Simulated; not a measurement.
Ideal-gas functions of `S[SiH2][GaH2]` at 800 K and 1 bar, from a frequency run at PBE0-D4/def2-TZVP.

Molar mass 134.92 g/mol, point group C1 (symmetry number 1), electronic degeneracy 1, moments of inertia 60.707, 308.98, 354.689 u Å². Harmonic wavenumbers (cm⁻¹, unscaled): 37, 107, 225, 316, 344, 477, 494, 561, 615, 708, 764, 833, 931, 1947, 1964, 2196, 2226, 2705.

Use S(trans) = R[1.5 ln M + 2.5 ln T − 1.1517]; rotational temperatures θ = 24.2544 K / I; S(rot) = R[ln(√π/σ · √(T³/θAθBθC)) + 1.5]; for each mode x = 1.438777 ν̃/T, S = R[x/(eˣ − 1) − ln(1 − e⁻ˣ)] and H = RT x/(eˣ − 1); 1 cm⁻¹ = 0.0119627 kJ/mol; R = 8.31446 J/(mol·K).

Q: By hand: the entropy, in J/(mol·K).

A: Translation 190.5. Rotation: θ = 0.3995, 0.0785, 0.0684 K, giving 126.1. Vibration, mode by mode: 30.85, 22.03, 15.89, 13.12, 12.44, 9.84, 9.57, 8.58, 7.89, 6.85, 6.30, 5.69, 4.94, 1.16, 1.13, 0.81, 0.77, 0.38, in all 158.2. Electronic 0.0. Sum 474.8 J/(mol·K).

Q: By hand: H − E and G − E in kJ/mol, counted from the electronic energy.

A: Zero-point energy ½ × 17450 × 0.0119627 = 104.4; thermal vibration 57.9; translation, rotation and pV give 4 RT = 26.6. H − E = 188.9 kJ/mol, and G − E = 188.9 − 800 × 474.8/1000 = -190.9 kJ/mol.

Vibration gives 33 % of the entropy, 52.9 J/(mol·K) of it from the modes under 150 cm⁻¹: soft modes count most, and the harmonic formula is weakest for them. The sum counts one conformer and one mirror image; others add a mixing term.

Wall times of runs on this molecule (8 atoms): PBE0-D4/def2-TZVP vibrational analysis, 56 s; PBE0-D4/def2-TZVP relaxation, 60 s. They ran on 2 threads of AMD EPYC 9R45. The hosts were shared, so the times are rough. The program was a development build.
